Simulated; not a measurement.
Ionisation ladder of iridium, from Ir to Ir6+. Each ion is in the ground configuration listed by NIST, and IE = E(next ion) - E(this ion). Method: Dirac Kohn-Sham, PBE, spin-unpolarised, spherical densities, finite nucleus; open shells are shared between the two j in proportion to 2j + 1; Fermi nuclear charge, rms radius 5.4032 fm; computed with a radial shooting solver on a logarithmic mesh with Libxc functionals.

| species | configuration | IE, Delta-SCF (eV) | <r> HOMO (bohr) | IE, NIST (eV) | kind | error (eV) |
|---|---|---|---|---|---|---|
| Ir | [Xe] 4f14 5d7 6s2 | 9.884 | 2.90 | 8.967 | exp. | +0.917 |
| Ir+ | [Xe] 4f14 5d7 6s1 | 17.467 | 2.71 | 17.0 | semi-emp. | +0.467 |
| Ir2+ | [Xe] 4f14 5d7 | 30.537 | 1.65 | 28 | theory | +2.537 |
| Ir3+ | [Xe] 4f14 5d6 | 43.555 | 1.56 | 40 | theory | +3.555 |
| Ir4+ | [Xe] 4f14 5d5 | 57.579 | 1.50 | 57 | theory | +0.579 |
| Ir5+ | [Xe] 4f14 5d4 | 72.468 | 1.44 | 72 | theory | +0.468 |
| Ir6+ | [Xe] 4f14 5d3 | 88.120 | 1.40 | 89 | theory | -0.880 |

Reference values: NIST Atomic Spectra Database (exp. = measured, semi-emp. = semi-empirical, theory = theoretical value adopted there). The ionisation energy per charge of the ion left behind rises most, in proportion, at Ir2+ ([Xe] 4f14 5d7), from 8.734 to 10.179 eV. Spin polarisation and multiplet splitting are left out, so open shells lie too high by an amount that depends on their filling. Sharing an open shell by 2j + 1 raises it above the true ground level by a part of the spin-orbit splitting, which enters the differences from NIST.

Beside tabulated values, note that spin-unpolarised runs miss the spin-polarisation part of the exchange energy of open shells.

Cost: 8 timed runs behind this needed 0.15 to 2.9 s of wall time each (median 0.15 s), on one thread (processor not recorded).
